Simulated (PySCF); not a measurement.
# What settings do to a single point of Gd2N2

The sound run of Gd2N2 (singlet in the valence; each metal's 4f electrons, 7 of them, lie in its core potential, out of spins and levels) uses PySCF 2.14.0, RKS TPSS, Gd lcecp-1-SVP with ECP53, N def2-SVP; non-relativistic Hamiltonian with scalar-relativistic core potentials where named; density fitting; no spin-orbit coupling, grid (50, 194), threshold 1e-8 Eh and 55 cycles, at the relaxed geometry:

```xyz
4

Gd    0.0000    0.0000    1.5404
Gd    0.0000    0.0000   -1.5404
N     1.3948    0.0000    0.0000
N    -1.3948    0.0000    0.0000
```

There Gd1 has a Mulliken charge of 0.53 e and the dipole about the centre of mass is 0.00 D. Each run below changes one thing and starts from free metal ions and neutral atoms unless it says otherwise; with 55 cycles, smearing, a level shift and second-order steps follow where DIIS fails, and their cycles count. Energy shifts count from the sound run. On f atoms grids over 110 angular points are at least (60, 302).

```json
{"change": "charge changed by +5, spin kept, limit 75 cycles", "outcome": "refused", "cycles": "–", "energy shift (eV)": "–", "largest force component (eV/Å)": "–", "charge on Gd1 (e)": "–", "dipole about the centre of mass (D)": "–"}
{"change": "grid (99, 590)", "outcome": "converged", "cycles": "11", "energy shift (eV)": "0.0046", "largest force component (eV/Å)": "0.01", "charge on Gd1 (e)": "0.53", "dipole about the centre of mass (D)": "0.00"}
{"change": "all coordinates × 1.05", "outcome": "converged", "cycles": "12", "energy shift (eV)": "0.38", "largest force component (eV/Å)": "2.93", "charge on Gd1 (e)": "0.56", "dipole about the centre of mass (D)": "0.00"}
{"change": "threshold 0.0001", "outcome": "converged", "cycles": "9", "energy shift (eV)": "0.0001", "largest force component (eV/Å)": "0.01", "charge on Gd1 (e)": "0.53", "dipole about the centre of mass (D)": "0.00"}
```

Question: How does the run with this change end: spin (2S) set to 12, limit 57 cycles?

Answer: outcome converged, cycles 14, energy shift (eV) 25.99, largest force component (eV/Å) 11.41, charge on Gd1 (e) -0.33, dipole about the centre of mass (D) 0.00.

Unsound on purpose, so not properties of the compound: spin (2S) set to 12, limit 57 cycles.

Forces carry noise of the integration grid, about 0.01 to 0.03 eV/Å.

No frequency check is given that shows the relaxed geometry to be a minimum. An lcecp potential fixes the number of 4f electrons, so in runs with it no electron can move into or out of that shell.

Run times: 6 of the runs behind this (PySCF; inputs of 4 atoms) took 12 to 66 s of wall time each (median 25 s), on 2 threads of Intel Xeon at 2.7 GHz. The hosts were shared, so the times are rough.
